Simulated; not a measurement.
Consider the redistribution: `N[SiH](F)[CH2][AlH2]` + `SCOBCl` → `N[SiH](F)BCl` + `[AlH2][CH2]OCS`.

Calculated with an electronic-structure code (gas phase, PBE0-D4/def2-TZVP geometries, no zero-point term in ΔE). CBS: MP2 limit from def2 TZ/QZ plus the TZ coupled-cluster correction, frozen cores. DFT in def2-TZVPP. B3LYP here is the variant with VWN-RPA as its local correlation; programs differ in this. One conformer a species, not always the lowest. Close contacts that the SMILES don't draw, and that count in the energies: Al···F 2.03 Å in `N[SiH](F)[CH2][AlH2]`.

Task: Is it downhill or uphill in electronic energy at CCSD(T)/CBS, and by how much? (Best estimate.)

Result: the program gave: Uphill: ΔE = +3.18 eV.

Task: What do these levels give: B3LYP-D4, B2PLYP, HF/def2-TZVPP, SCS-MP2/def2-QZVPP, MP2/CBS(def2), CCSD/CBS(def2)? (An estimate is asked.)

Result: the program gave: B3LYP-D4 3.08, B2PLYP 3.17, HF/def2-TZVPP 3.09, SCS-MP2/def2-QZVPP 3.22, MP2/CBS(def2) 3.31, CCSD/CBS(def2) 3.17 eV.

Largest T1 diagnostic among the species: 0.013.

In def2-TZVPP, CCSD(T) changes the Hartree–Fock value by +0.10 eV (the triples alone add +0.01 eV) and MP2 changes it by +0.22 eV. From PBE to PBE0 (25 % exact exchange), in def2-TZVPP and without D4, ΔE moves by +0.10 eV.

Wall-clock times of runs on species here (9 to 12 atoms): PBE0-D4/def2-TZVPP single point (4 runs), 1.3 to 6.5 s each; CCSD(T)/def2-TZVPP single point (4 runs), 51 s to 3.5 min each. They ran on 4 threads of various AMD EPYC, Arm Neoverse and Intel Xeon processors. The hosts were shared, and the program was a development build.
